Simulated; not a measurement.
Values are calculated unless marked as measured or tabulated.
Species: Au II. Configuration: [Xe] 4f14 5d8 6s2 (not the ground configuration).

Code: a radial shooting solver on a logarithmic mesh with Libxc functionals. Model: Dirac Kohn-Sham, PBE, spin-unpolarised, spherical densities, finite nucleus; open shells fill j = l - 1/2 first; Fermi nuclear charge, rms radius 5.4371 fm.

Energy parts (hartree):
| part | energy |
|---|---|
| total | -19043.2536 |
| kinetic | 21863.0030 |
| electron-nucleus | -47912.0704 |
| Hartree | 7370.6577 |
| exchange-correlation | -364.8440 |

Orbitals (lengths in bohr, moments of r in powers of bohr; <r^-3> diverges for s and p1/2; r(90%) holds 90 % of the orbital's charge):
| orbital | occ. | eigenvalue (hartree) | <r^-3> | <r^4> | <1/r> | r(90%) | small-component weight |
|---|---|---|---|---|---|---|---|
| 1s1/2 | 2 | -2962.900 | - | 4.252e-07 | 95.68 | 0.0308 | 9.00e-02 |
| 2s1/2 | 2 | -522.8500 | - | 0.00006192 | 23.52 | 0.110 | 2.06e-02 |
| 2p1/2 | 2 | -501.5582 | - | 0.00003678 | 23.49 | 0.0967 | 2.07e-02 |
| 2p3/2 | 4 | -434.1067 | 20510 | 0.00005698 | 19.14 | 0.108 | 1.84e-02 |
| 3s1/2 | 2 | -123.8217 | - | 0.002252 | 8.634 | 0.270 | 6.88e-03 |
| 3p1/2 | 2 | -114.2125 | - | 0.001963 | 8.549 | 0.261 | 6.83e-03 |
| 3p3/2 | 4 | -99.32789 | 4768 | 0.002710 | 7.416 | 0.283 | 6.17e-03 |
| 3d3/2 | 4 | -83.31789 | 832.6 | 0.001799 | 7.314 | 0.256 | 6.05e-03 |
| 3d5/2 | 6 | -80.11849 | 690.6 | 0.001982 | 7.055 | 0.263 | 5.87e-03 |
| 4s1/2 | 2 | -27.30970 | - | 0.05064 | 3.653 | 0.584 | 2.33e-03 |
| 4p1/2 | 2 | -23.20422 | - | 0.05407 | 3.544 | 0.595 | 2.24e-03 |
| 4p3/2 | 4 | -19.63501 | 1147 | 0.07402 | 3.151 | 0.643 | 1.98e-03 |
| 4d3/2 | 4 | -12.90475 | 179.5 | 0.08867 | 2.947 | 0.675 | 1.78e-03 |
| 4d5/2 | 6 | -12.23997 | 145.5 | 0.09755 | 2.857 | 0.691 | 1.71e-03 |
| 5s1/2 | 2 | -4.52011 | - | 1.339 | 1.481 | 1.32 | 5.89e-04 |
| 4f5/2 | 6 | -3.61011 | 30.28 | 0.1809 | 2.481 | 0.795 | 1.34e-03 |
| 4f7/2 | 8 | -3.46999 | 28.76 | 0.1918 | 2.446 | 0.806 | 1.31e-03 |
| 5p1/2 | 2 | -3.18301 | - | 1.902 | 1.356 | 1.44 | 5.05e-04 |
| 5p3/2 | 4 | -2.56879 | 193.9 | 2.768 | 1.213 | 1.59 | 4.28e-04 |
| 5d3/2 | 4 | -0.77517 | 17.86 | 11.26 | 0.9009 | 2.24 | 2.44e-04 |
| 5d5/2 | 4 | -0.71115 | 13.97 | 13.29 | 0.8657 | 2.34 | 2.28e-04 |
| 6s1/2 | 2 | -0.56840 | - | 77.56 | 0.5096 | 3.67 | 8.27e-05 |
| 6p1/2 | 0 | -0.33004 | - | 201.5 | 0.4032 | 4.67 | 5.06e-05 |
| 6p3/2 | 0 | -0.28284 | 14.57 | 301.6 | 0.3598 | 5.17 | 4.07e-05 |

The highest occupied level is 6s1/2 at -15.467 eV. The electron density at the nucleus is 2.144e+06 e/bohr^3. The density falls to 0.001 e/bohr^3 at r = 4.08 bohr.

Run time: the calculation behind this needed 0.24 s of wall time on one thread (processor not recorded).
